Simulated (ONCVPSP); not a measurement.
**PBEsol ONCV dataset for Cf (Z = 98), scalar-relativistic all-electron reference.**

ONCVPSP 4.0.1 input, shortened (lines: element, Z, core and valence counts, functional; n l f; lmax; l rc ep ncon nbas qcut; lloc lpopt rc5 dvloc0; l nproj debl; icmod fcfact rcfact), PBEsol, scalar-relativistic:

```
  Cf 98.00   13    4  -116133      upf
    1    0    2.00
    2    0    2.00
    2    1    6.00
    3    0    2.00
    3    1    6.00
    3    2   10.00
    4    0    2.00
    4    1    6.00
    4    2   10.00
    4    3   14.00
    5    0    2.00
    5    1    6.00
    5    2   10.00
    5    3   10.00
    6    0    2.00
    6    1    6.00
    7    0    2.00
    3
    0    2.45    0.00    4    8    6.50
    1    2.65    0.00    3    8    5.90
    2    2.15    0.16    4    7    3.70
    3    1.35    0.00    4    9   10.70
    4    1    0.90    0.00
    0    2    0.50
    1    2    0.30
    2    2    0.50
    3    2    1.90
    3    5.75    1.35
```

In the p channel the program set the typed energies aside and used -0.889, 0.250 Ha. In the d channel the program set the typed energies aside and used 0.050, 0.550 Ha.

All-electron outer shells of the reference configuration (PBEsol, scalar-relativistic, ld1.x):

```tsv
shell	level (eV)	outermost node (bohr)	outermost maximum (bohr)
6s	-56.38	0.69	1.18
6p	-24.19	0.79	1.44
5f	-4.09	0.38	0.87
7s	-4.00	1.56	3.29
```

What the tests gave:

* Cutoffs needed: 52 Ha and 76 Ha (the cutoffs (Ha) at which the residual kinetic energy of the hardest occupied pseudo-wave falls to 1 and 0.1 mHa per electron)
* Ghost test: ghosts flagged at negative energy: s at -286.5 eV, p at -89.7 eV; GHOST(+) flagged for d at 41.0 eV; a true bound ghost makes a file unfit for plane-wave use
* Largest excitation error: +49 meV (all-electron minus pseudo) for 5f9 6s2 6p6 7s0, out of 4 test configurations
* rms error of d²Exc/dni dnj: 4.57 mHa without and 1.54 mHa with the model core

Generation and tests took about 6.1 s on one core of a shared server CPU.
